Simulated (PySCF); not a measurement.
## Computed structure and properties of At(SH)3

System: At(SH)3 (singlet); start: template (C1). Method: PySCF 2.14.0, RKS PBE, At def2-SVP with ECP60, S def2-SVP, H def2-SVP; non-relativistic Hamiltonian with scalar-relativistic core potentials where named; density fitting; no spin-orbit coupling.

Input of the relaxation:

```python
mol = gto.M(atom='''
At    -0.26054     0.00410     0.00110
S     -0.26054     0.00410     2.45210
H     -0.59704     1.25980     2.78210
S     -0.26054     0.00410    -2.44990
H     -0.59704    -1.25160    -2.77990
S      2.19046     0.00410     0.00110
H      2.52046    -1.25160    -0.33540''',
    basis={'At': 'def2-SVP', 'S': 'def2-SVP', 'H': 'def2-SVP'},
    ecp={'At': 'def2-SVP'},
    charge=0, spin=0)
mf = dft.RKS(mol, xc='PBE')
mf.grids.atom_grid = (50, 194)
mf = mf.density_fit()  # fitting sets: At def2-universal-JKFIT, S def2-universal-JKFIT, H def2-universal-JKFIT
mf.conv_tol = 1e-08; mf.max_cycle = 55
mf.kernel(dm0)  # dm0: converged density of the start geometry
# quasi-Newton relaxation in Cartesian coordinates to a largest gradient under 0.00045 Eh/bohr, steps kept in the point group
```

Run from Python with OMP_NUM_THREADS=2; the lines above give its settings. Where DIIS fails, smearing, a level shift and second-order steps follow.
It took 120 s on 2 threads of Arm Neoverse N1, on a shared host, from the converged density of the start.

Course of the relaxation:

```csv
step,energy above end (eV),largest force component within the symmetry (eV/Å)
0,1.3527,3.207
1,0.5499,1.222
2,0.3405,0.439
3,0.2685,0.292
4,0.2284,0.284
5,0.1938,0.395
6,0.1618,0.513
7,0.1174,0.608
15,0.0053,0.232
16,0.0012,0.081
17,0.0004,0.030
18,0.0001,0.019
19,0.0001,0.009
20,0.0000,0.010
```
(The steps between are left out.)

Relaxed geometry (nearly Cs):

```xyz
7

At    0.4029    0.0172   -0.0455
S    -0.9108   -0.1131    2.2881
H    -0.9335    1.2442    2.4279
S    -0.9749    0.1978   -2.3374
H    -1.0597   -1.1566   -2.4792
S     3.0831   -0.0270   -0.0652
H     3.1280   -1.3896   -0.1174
```

| contact | Å |
| --- | --- |
| At1–S2 (SH) | 2.681 |
| At1–S4 (SH) | 2.680 |
| At1–S6 (SH) | 2.681 |

On the finer grid (75, 302):

* HOMO: -6.12 eV
* LUMO: -3.64 eV
* Dipole about the centre of mass: 0.89 D
* Set of Mulliken populations of At1 outside the core potential: s 4.01, p 10.36, d 10.18
* D3(BJ) dispersion energy (not in the energies): -0.213 eV

```csv
atom,Mulliken (e),Löwdin (e),spin (e)
At1,0.45,0.40,0.00
S2,-0.24,-0.11,0.00
H3,0.09,-0.02,0.00
S4,-0.24,-0.11,0.00
H5,0.09,-0.02,0.00
S6,-0.24,-0.11,0.00
H7,0.09,-0.02,0.00
```

On the grid (50, 194), as all that follows. Harmonic modes: a minimum within the noise of the softest modes; lowest 52 cm⁻¹ (negative: unstable), highest 2613 cm⁻¹, zero-point energy 0.709 eV.

Taking off one SH (charge -1, singlet; the rest: singlet) in vacuum, both parts rigid, costs 8.26 eV; the small basis without counterpoise inflates it. Most of it is the attraction of opposite charges; other ways to part are cheaper, and one spin state was tried for the rest.

Rigid scan of SH along the line from its metal:

(distance to S2 (Å), energy (eV)): (2.38, 0.455), (2.48, 0.176), (2.58, 0.038), (2.68, 0.000), (2.78, 0.030), (2.88, 0.106), (3.08, 0.336), (3.38, 0.740), (3.78, 1.225), (4.28, 1.655)

One start shape was tried, so this needn't be the lowest isomer.
